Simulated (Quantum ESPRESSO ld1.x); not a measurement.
Values are calculated unless marked as measured or tabulated.
Q: These are the eigenvalues of the occupied orbitals of an atom or ion with whole-number occupations (eV). Code: ld1.x of Quantum ESPRESSO 7.5. Model: Dirac Kohn-Sham, LDA (Slater exchange, Perdew-Zunger correlation), spin-unpolarised, spherical densities, point nucleus.

orbital  eigenvalue
1s1/2       -121344
2s1/2      -24779.6
2p1/2      -23991.6
2p3/2      -19952.2
3s1/2      -8080.80
3p1/2      -7730.20
3p3/2      -6777.18
3d3/2      -6235.28
3d5/2      -6042.14
4s1/2      -3621.84
4p1/2      -3465.48
4p3/2      -3160.57
4d3/2      -2921.25
4d5/2      -2859.84

Which element is it, and in what charge state? The configuration may be excited. Open shells, if any, are shared by 2j + 1.

A: Z = 93, neptunium, charge +50: Np50+ in [Kr] 4d7. The list shows which subshells hold electrons but not how many an open one holds; the 1s level, -4459.3 hartree, gives Z - s = 94.4 by -(Z - s)^2/2, which with screening and relativity narrows Z to a few neighbours, and the depths of the outer levels then fix element, charge and occupations together.

Run time: the run behind this needed 1.1 s on one thread (processor not recorded).
